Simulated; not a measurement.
Reaction (formal exchange of groups at the Si–C bond): `[CH3][GaH]/[N]=C\[SiH3]` + `BSC=O` → `O=CSB[SiH3]` + `C=[N][GaH][CH3]`

Calculated with an electronic-structure code (gas phase, PBE0-D4/def2-TZVP geometries, no zero-point term in ΔE). CBS: MP2 limit from def2 TZ/QZ plus the TZ coupled-cluster correction, frozen cores. DFT in def2-TZVPP. B3LYP here is the variant with VWN-RPA as its local correlation; programs differ in this. For Ga outer-core shells are correlated without core-valence functions, which leaves a few kJ/mol of doubt a bond. Scalar relativity is left out up to krypton. One conformer a species, not always the lowest.

```csv
level,ΔE (kcal/mol),difference from CCSD(T)/CBS
PBE0-D4,0.5,-1.5
B3LYP-D4,2.4,0.4
ωB97X-V,1.6,-0.4
B2PLYP,2.5,0.5
PBE,0.4,-1.6
B3LYP,2.1,0.1
MP2/def2-TZVPP,2.9,0.9
SCS-MP2/def2-TZVPP,3.0,1.0
CCSD(T)/def2-TZVPP,1.9,-0.1
MP2/CBS(def2),3.0,1.0
CCSD(T)/CBS,2.0,0
```

Largest T1 diagnostic among the species: 0.018.

CCSD(T)/CBS has its own doubt, a few kJ/mol and more with outer-core shells, so smaller differences from it don't rank the levels.

Wall time of a run on species here: PBE0-D4/def2-TZVP vibrational analysis, 78 s. It ran on 2 threads of Arm Neoverse V1. Shared host; development build.
